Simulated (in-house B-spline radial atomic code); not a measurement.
How numerical settings move a run on the tennessine ion Ts²⁺, [Rn] 5f14 6d10 7s2 7p3. Computed with a B-spline radial code for spherical atoms: Dirac-Hartree-Fock, average of configuration, Fermi nucleus of rms radius 6.1289 fm.

Command:
```bash
python run_scf.py task.json out
```
Settings of the sound reference run:
```
Z                117
electrons        115
configuration    [Rn] 5f14 6d10 7s2 7p3
hamiltonian      dirac
method           hf
spin_polarised   False
nucleus          fermi
rms_radius       6.128898
mass_number      294
atomic_mass      294.2108
speed_of_light   137.036
knot_spacing     0.22
spline_order     8
gauss_points     12
box_radius       22.22
max_iterations   70
damping          0.5
damped_steps     3
diis_vectors     10
tolerance        1e-08
start            Thomas-Fermi
```

Time taken, with all properties: 3.1 s on 1 thread of Arm Neoverse N1, with other jobs on the host.

It converges in 10 iterations to -53491.252021 hartree, with 7p3/2 at -22.9777 eV. The other runs change the listed settings, some to values that make no sense; their results aren't properties of the atom or ion. Radii are in bohr (the nuclear one in fm), a minus after a letter asks for a j subshell, and «unchanged» means within 1e-8 hartree. The run stops when the residual is below 10 × tolerance × max(1, Z/10), or a noise floor if that is larger, and the energy moves by less than 1e-8 × √|E| hartree; so very loose and very tight tolerances often act alike.

```tsv
changed settings	outcome
knot_spacing = 0.55, max_iterations = 100, tolerance = 1e-13, start = bare nucleus	converged in 13 iterations, energy +1.65e+01 hartree from the reference, 7p3/2 level +1.7e-01 eV (the program warns: 5s1/2 reaches the box edge; 5p1/2 reaches the box edge)
max_iterations = 8	not converged after 8 iterations, last residual 3.2e-05, last energy +3.00e-08 hartree from the reference
box_radius = 4.44, max_iterations = 100, tolerance = 1e-05	converged in 8 iterations, energy +1.56e-01 hartree from the reference, 7p3/2 level +2.5e+00 eV (the program warns: 7p3/2 reaches the box edge; 6p3/2 reaches the box edge)
first_knot = 0.00256, max_iterations = 5, diis_vectors = 1	not converged after 5 iterations, last residual 1.3e-02, last energy +9.01e+00 hartree from the reference
spline_order = 5	converged in 10 iterations, energy +2.41e-03 hartree from the reference, 7p3/2 level +3.1e-05 eV
max_iterations = 3	not converged after 3 iterations, last residual 1.6e-01, last energy +9.55e-02 hartree from the reference
tolerance = 1e-06	converged in 8 iterations, energy +3.00e-08 hartree from the reference, 7p3/2 level +3.7e-04 eV
max_iterations = 2	not converged after 2 iterations, last residual 4.0e-01, last energy +7.45e-01 hartree from the reference
spline_order = 3	converged in 10 iterations, energy +2.59e+00 hartree from the reference, 7p3/2 level +1.9e-02 eV
spline_order = 4	converged in 10 iterations, energy +6.47e-02 hartree from the reference, 7p3/2 level +6.6e-04 eV
max_iterations = 75, damping = 0, tolerance = 1e-05	converged in 8 iterations, energy unchanged, 7p3/2 level -1.4e-05 eV
spline_order = 6	converged in 10 iterations, energy +5.74e-05 hartree from the reference, 7p3/2 level +1.5e-06 eV
max_iterations = 5	not converged after 5 iterations, last residual 1.3e-02, last energy +1.05e-03 hartree from the reference
```

**Question.** What happens with spline_order = 4, first_knot = 0.000855, max_iterations = 60, damped_steps = 0, diis_vectors = 0?

**Answer.** Converged in 20 iterations, energy -2.50e+01 hartree from the reference, 7p3/2 level +6.6e-03 eV.

**Question.** What happens with max_iterations = 12?

**Answer.** Converged in 10 iterations, energy unchanged.

**Question.** What happens with electrons = 116, configuration = [Rn] 5f14 6d10 7s2 7p3 8p-1, max_iterations = 100?

**Answer.** Converged in 12 iterations to -53491.4998 hartree, a different physical problem (warning: 8p1/2 reaches the box edge).

**Question.** What happens with spline_order = 7?

**Answer.** Converged in 10 iterations, energy -1.91e-05 hartree from the reference.
